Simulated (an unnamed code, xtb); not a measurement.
**Isomers of CH10N2Si2 in order of energy**

3 gas-phase structures of CH10N2Si2, from a drawn sample of its isomers (lower ones may exist). Each was relaxed with GFN2-xTB; where two conformers were screened, the lower at r2SCAN-D4/def2-SVP is listed:

A. `C[SiH2]N(N)[SiH3]`, a singlet
B. `C[Si@@H](N)N[SiH3]`, a singlet
C. `C[SiH2]N[SiH2]N`, a singlet

Question: Which do you expect lowest at r2SCAN-D4/def2-SVP, and how would the others follow?

Answer: Calculated order at r2SCAN-D4/def2-SVP: B (0.000), C (0.034), A (2.235) eV. Less than 1 kcal/mol parts B and C, so the order within that pair means little.

Energies above the lowest of each column, in eV; the last columns are at PBE0-D3(BJ)/def2-SVP geometries and were run for some of them only (a dash: not run or not comparable):

```csv
structure,GFN2-xTB,HF/STO-3G,r2SCAN-D4/def2-SVP,PBE0-D3(BJ)/def2-SVP,CCSD(T)/def2-SVP + ΔMP2/def2-TZVPP
B,0.089,0.000,0.000,0.000,0.000
C,0.000,0.076,0.034,0.032,0.025
A,1.564,1.525,2.235,–,–
```

CCSD(T)/def2-SVP + ΔMP2/def2-TZVPP has B and C within 1 kcal/mol of each other at the bottom, and every level picks one of them. Some further structures that were screened fall inside this span and aren't listed. Flexible structures stand in one conformer each, not always the lowest. Frequencies (GFN2-xTB) were run for B, C alone. ΔMP2 is the change of the MP2 energy from the smaller to the larger basis.

Programs: unnamed code, xtb 6.7.1.

Wall time of the runs with 15 atoms in the input: unnamed code (12 runs), 0.22 to 80 s each. They ran on 2 threads of Intel Xeon Platinum 8488C (Sapphire Rapids). The hosts were shared, so the times are rough. The unnamed code was a development build.
